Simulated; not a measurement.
`COB(N)O` + H₂O → `COB(O)O` + NH₃  (formal hydrolysis of a B–N bond)

Computed with an electronic-structure code on PBE0-D4/def2-TZVP structures; ΔE is electronic, products minus reactants. CCSD(T)/CBS adds triple-zeta CCSD(T) − MP2 to the extrapolated MP2 energy (def2 sets, frozen cores). This one scheme is used for every species. Functionals use def2-TZVPP. B3LYP here is the variant with VWN-RPA as its local correlation; programs differ in this. HSE06 is defined as in plane-wave codes. One conformer a species, not always the lowest.

`COB(N)O`:

Cartesian coordinates in Å:
```
C 0.734 1.168 0.777
O 0.757 -0.225 0.601
B -0.140 -0.845 -0.236
N -1.129 -0.155 -0.965
O -0.061 -2.209 -0.360
H -0.222 1.506 1.193
H 1.526 1.434 1.478
H 0.917 1.697 -0.166
H -1.262 0.838 -0.938
H -1.766 -0.644 -1.566
H 0.646 -2.565 0.181
```

H₂O:

Cartesian coordinates in Å:
```
O -0.378 0.074 0.056
H 0.124 -0.678 0.377
H 0.254 0.605 -0.433
```

`COB(O)O`:

Cartesian coordinates in Å:
```
C 0.112 1.312 -0.800
O 0.746 0.164 -0.272
B 0.029 -0.750 0.436
O 0.655 -1.856 0.942
O -1.309 -0.572 0.645
H -0.679 1.038 -1.504
H -0.326 1.922 -0.007
H 0.870 1.895 -1.324
H 1.590 -1.866 0.728
H -1.689 -1.288 1.157
```

NH₃:

Cartesian coordinates in Å:
```
N 0.081 -0.270 0.012
H 0.520 0.288 0.734
H 0.319 0.153 -0.876
H -0.920 -0.171 0.129
```

```csv
level,ΔE (kcal/mol),difference from CCSD(T)/CBS
LDA (SPW92),-6.8,0.7
PBE-D4,-7.4,0.1
revPBE-D4,-7.1,0.4
BLYP-D4,-8.0,-0.5
r2SCAN-D4,-8.4,-0.9
PBE0-D4,-7.5,0.0
B3LYP-D4,-8.1,-0.6
r2SCANh-D4,-8.3,-0.8
r2SCAN0-D4,-8.2,-0.7
HSE06-D4,-7.5,0.0
BHLYP-D4,-8.5,-1.0
CAM-B3LYP-D4,-8.2,-0.7
ωB97X-V,-8.2,-0.7
ωB97M-V,-8.1,-0.6
B2PLYP,-8.6,-1.1
PBE-QIDH,-7.9,-0.4
PBE,-7.8,-0.3
BLYP,-8.9,-1.4
r2SCAN,-8.5,-1.0
PBE0,-7.8,-0.3
r2SCANh,-8.4,-0.9
r2SCAN0,-8.3,-0.8
HSE06,-7.8,-0.3
BHLYP,-8.9,-1.4
LC-ωPBE,-7.7,-0.2
RPA@PBE/def2-TZVPP,-8.6,-1.1
HF/def2-SVP,-11.5,-4.0
MP2/def2-SVP,-10.8,-3.3
CCSD/def2-SVP,-11.0,-3.5
CCSD(T)/def2-SVP,-11.0,-3.5
HF/def2-TZVPP,-10.1,-2.6
MP2/def2-TZVPP,-7.9,-0.4
CCSD/def2-TZVPP,-8.5,-1.0
CCSD(T)/def2-TZVPP,-8.4,-0.9
HF/def2-QZVPP,-10.0,-2.5
MP2/def2-QZVPP,-7.4,0.1
SCS-MP2/def2-QZVPP,-8.0,-0.5
HF/CBS(def2),-10.0,-2.5
MP2/CBS(def2),-7.1,0.4
CCSD/CBS(def2),-7.7,-0.2
CCSD(T)/CBS,-7.5,0
```

Largest T1 diagnostic among the species: 0.012.

Leaving LDA and LC-ωPBE aside and taking each functional with its dispersion term where it has one, the values, not all of them listed here, spread over 2.3 kcal/mol, from B97M-V to revPBE-D4. LDA lies +1.0 kcal/mol from PBE without D4. At CCSD(T), def2-SVP lies −3.5 kcal/mol from the extrapolated value and def2-TZVPP −0.9 kcal/mol. In def2-TZVPP, CCSD(T) changes the Hartree–Fock value by +1.7 kcal/mol (the triples alone add +0.1 kcal/mol) and MP2 changes it by +2.2 kcal/mol.

CCSD(T)/CBS has its own doubt, a few kJ/mol and more with outer-core shells, so smaller differences from it don't rank the levels.

Wall times of runs on species here (3 to 11 atoms): revPBE-D4/def2-TZVPP single point (4 runs), 0.2 to 1.6 s each on 2 to 4 threads; BHLYP-D4/def2-TZVPP single point (4 runs), 0.25 to 2.1 s each on 2 to 4 threads; CCSD(T)/def2-SVP single point (4 runs), 0.15 to 4.4 s each on 2 to 4 threads; r2SCAN-D4/def2-TZVPP single point (4 runs), 0.45 to 3.6 s each on 2 to 4 threads; CCSD(T)/def2-QZVPP single point (2 runs), 1.4 to 10 s each on 2 threads; PBE0-D4/def2-TZVP vibrational analysis (4 runs), 0.8 s to 1.9 min each on 2 to 4 threads. They ran on AMD EPYC 7R13 or Arm Neoverse V2 (where recorded). Some hosts were shared, and the program was a development build.
